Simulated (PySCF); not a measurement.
Two species compared at the same levels of theory.

First species: CH₁₁NOSi₃.
Numbering: `[CH3:1][SiH2:2][Si@@H:3]([NH2:4])[O:5][SiH3:6]` (hydrogens: H7, H8, H9 on C1; H10, H11 on Si2; H12 on Si3; H13, H14 on N4; H15, H16, H17 on Si6)

Second species: fumaronitrile, C4H2N2.
InChI=1S/C4H2N2/c5-3-1-2-4-6/h1-2H/b2-1+

Levels: B3LYP/def2-SVPD for dipole moment, HOMO energy, LUMO energy, HOMO–LUMO gap, static isotropic polarisability and electronic spatial extent ⟨r²⟩ about the centre of nuclear charge; TDDFT B3LYP/def2-SVPD for lowest singlet excitation; TDA B3LYP/def2-SVPD for lowest triplet excitation (Tamm–Dancoff); ΔSCF B3LYP/def2-SVPD for vertical ionisation energy; PBE0-D3(BJ)/def2-SVP for rotational constant A and rotational constant C. Geometries: PBE0-D3(BJ)/def2-SVP. Each species is one conformer at its optimised geometry, gas phase, non-relativistic unless stated. Electronic properties by PySCF.

Dipoles, sizes and rotational constants follow the conformer. The torsions of the flexible species, by atom-mapped SMILES:
- `[CH3:1][SiH2:2][Si@@H:3]([NH2:4])[O:5][SiH3:6]`: C1–Si2–Si3–N4 -52°, Si2–Si3–O5–Si6 -54°, H–N4–Si3–Si2 -168°, H–N4–Si3–Si2 44°

| property | column X | column Y |
| --- | --- | --- |
| dipole moment | 0.00 D | 1.77 D |
| HOMO energy | -8.73 eV | -7.33 eV |
| LUMO energy | -3.46 eV | -0.51 eV |
| HOMO–LUMO gap | 5.27 eV | 6.82 eV |
| lowest singlet excitation | 5.34 eV | 5.96 eV |
| lowest triplet excitation (Tamm–Dancoff) | 3.08 eV | 5.49 eV |
| static isotropic polarisability | 61.2 au | 106.7 au |
| vertical ionisation energy | 10.99 eV | 9.24 eV |
| electronic spatial extent ⟨r²⟩ about the centre of nuclear charge | 728 bohr² | 1382 bohr² |
| rotational constant A | 46.625 GHz | 2.020 GHz |
| rotational constant C | 1.436 GHz | 0.954 GHz |

Task: Which column belongs to which species?

Result: Column X is the second species and column Y the first. The first has 17 atoms and 74 electrons, the second 8 and 40.

Task: How does each property change from the first species to the second?

Result: dipole moment -1.77 D; HOMO energy -1.40 eV; LUMO energy -2.95 eV; HOMO–LUMO gap -1.55 eV; lowest singlet excitation -0.62 eV; lowest triplet excitation (Tamm–Dancoff) -2.41 eV; static isotropic polarisability -45.5 au; vertical ionisation energy +1.75 eV; electronic spatial extent ⟨r²⟩ about the centre of nuclear charge -654 bohr²; rotational constant A +44.605 GHz; rotational constant C +0.482 GHz.

On the first: In wavenumbers S1 is 48000 cm⁻¹ (1 eV = 8065.54 cm⁻¹). The vertical singlet–triplet gap S1 − T1 is 0.47 eV (TDDFT singlet less Tamm–Dancoff triplet; S1: HOMO→LUMO, weight 0.98; T1: HOMO→LUMO, weight 0.90).

On the second: S1 lies 0.07 eV above the HOMO–LUMO gap; its leading configuration is HOMO→LUMO, weight 0.93. The principal polarisabilities are 34.7, 43.2 and 105.8 au; their mean is the isotropic value.

Wall-clock times with 8 to 17 atoms in the input: TDDFT B3LYP/def2-SVPD (2 runs), 35 s to 2.7 min each; PBE0-D3(BJ)/def2-SVP geometry optimisation (2 runs), 32 s to 5.6 min each. They ran on one thread of Intel Xeon Platinum 8259CL (where recorded). This isn't a like-for-like benchmark. Some hosts were shared with other jobs, which can slow a run.
